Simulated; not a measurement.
Results of a calculation; reference values are marked as such.
All-electron atom: neutral iodine in [Kr] 4d9 5s2 5p5 6s1 (not the ground configuration). Code: a radial shooting solver on a logarithmic mesh with Libxc functionals. Model: scalar-relativistic Kohn-Sham, TASK exchange with Perdew-Wang LDA correlation, spin-polarised, spherical densities, finite nucleus; open shells are filled with parallel spins first (spin-orbit coupling, left out, can overturn this in heavy ions); meta-GGA in the generalised Kohn-Sham scheme; Fermi nuclear charge, rms radius 4.75 fm.

Normalised radial functions P(r) = r R(r), r in bohr:

r         5p down
0.0047     0.0066
0.006472   0.0114
0.008913   0.0195
0.01227    0.0326
0.0169     0.0530
0.02328    0.0820
0.03206    0.1184
0.04415    0.1537
0.0608     0.1678
0.08372    0.1297
0.1153     0.0164
0.1588    -0.1452
0.2187    -0.2467
0.3011    -0.1506
0.4147     0.1386
0.5711     0.3727
0.7865     0.2485
1.083     -0.2079
1.492     -0.6440
2.054     -0.7584
2.829     -0.5475
3.895     -0.2478
5.364     -0.0700
7.387     -0.0117
10.17     -0.0009
14.01     0.0000
19.29     0.0000

5p down: eigenvalue -12.401 eV, 3 radial nodes at r = 0.119, 0.361, 0.949 bohr, <r> = 2.23 bohr, 90 % of the charge inside 3.28 bohr.

Empty levels of this run are not shown, since the potential may be unsettled where no density lies.

The run behind this took 0.55 s (wall time) on one thread (processor not recorded).
